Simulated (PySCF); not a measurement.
How methods differ on the ionisation energy of Bk⁸⁴⁺

Bk⁸⁴⁺ [Ne] 3s2 3p1 (2P) → Bk⁸⁵⁺ [Ne] 3s2 (1S), as a difference of total energies. All numbers are calculated (PySCF 2.14, scalar relativity by spin-free X2C-1e, in an uncontracted even-tempered set (16 s from 31 bohr⁻², ratio 2.5; 13 p from 40 bohr⁻², ratio 2.5; 4 d from 150 bohr⁻², ratio 2.7; 4 f from 230 bohr⁻², ratio 2.7)). Correlated levels: outer shells: 1s2 frozen; virtual orbitals above 40 to 60 times the deepest correlated orbital energy dropped. The calculations carry no spin-orbit coupling.

```csv
method,ionisation energy (eV)
UHF,12315.4
LDA,12316.1
PBE,12319.3
PBE0,12318.7
r2SCAN,12318.8
B3LYP,12320.1
M06-L,12316.1
MP2 (outer shells),12316.3
SCS-MP2 (outer shells),12316.2
```

A first-order spin-orbit estimate (lowest level to lowest level, LS coupling) adds 801.6 eV.

Breit and QED terms and the two-electron picture change are absent.

First order in ζ underestimates the shift of j = l − 1/2 levels at high Z.

For comparison: 13300 ± 200 eV (theoretical estimate listed by NIST; NIST Atomic Spectra Database, ionization energies).
